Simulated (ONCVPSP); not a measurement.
## Fr (Z = 87), ONCV: configuration errors across variants

- Element: francium (Fr)
- Generator: ONCVPSP 4.0.1
- Type: optimised norm-conserving Vanderbilt (ONCV)
- Functional: PBE
- Relativity: fully relativistic
- Frozen core: [Xe] 4f14 5d10
- Valence charge: 9
- Reference configuration: 6s2 6p6 7s1
- Partial waves: 6s+7s: rc 2.25 bohr, ncon 3, nbas 6, qcut 4.6 1/bohr, 2 projectors; 6p: rc 3.45 bohr, ncon 4, nbas 8, qcut 3.8 1/bohr, 2 projectors, debl 0.3 Ha; d scattering state at 0.37 Ha: rc 2.85 bohr, ncon 4, nbas 9, qcut 3.5 1/bohr, 2 projectors, debl 3 Ha; f scattering state at 0.36 Ha: rc 3.25 bohr, ncon 3, nbas 6, qcut 3.1 1/bohr, 3 projectors, debl 0.3 Ha
- Local potential: polynomial inside 1.45 bohr (lpopt 5, dvloc0 4 Ha)
- Core correction: none

Open shells are filled in proportion to 2j + 1.

In the p channel the program set the typed energies aside and used -0.404, 0.250 Ha (j = l + 1/2; the other j can differ).

All-electron excitation energies from the reference (eV): (1) 6s2 6p6 7s0 4.033; (2) 6s2 6p6 7s0.5 1.534; (3) 6s2 6p6 7s0 7p1 1.587.

3 further variants failed, have other tests or another functional or relativity, and are left out.

A true bound ghost makes a file unfit for plane-wave use even where its test errors are small: the radial tests pick states by their node count and pass the ghost by.

Errors AE − PS in meV (a dash: test not solved or not reliable):

| change | (1) | (2) | (3) | bound ghosts | GHOST(+) flags above zero |
| --- | --- | --- | --- | --- | --- |
| base | +0.7 | +0.1 | +0.4 | f7/2, f5/2 | s, p3/2, d5/2, f7/2, d3/2 |
| f: qcut 3.3 | +0.7 | +0.1 | +0.4 | f7/2, f5/2 | s, p3/2, d5/2, d3/2 |
| s: nbas 8 | +0.7 | +0.1 | +0.4 | f7/2, f5/2 | s, p3/2, d5/2, f7/2, d3/2 |
| d: rc 2.25, qcut 4.4 | +0.7 | +0.1 | +0.4 | f7/2, f5/2 | s, p3/2, d5/2, f7/2 |

Q: Give the same row for: local potential polynomial inside 1.45 bohr (lpopt 5, dvloc0 7 Ha).

A: +0.8, +0.1, +0.5; bound ghosts: f7/2, f5/2; GHOST(+) flags above zero: s, f7/2.

Timing: 5 timed runs behind this took 11 s of wall time each, on one thread (processor not recorded).
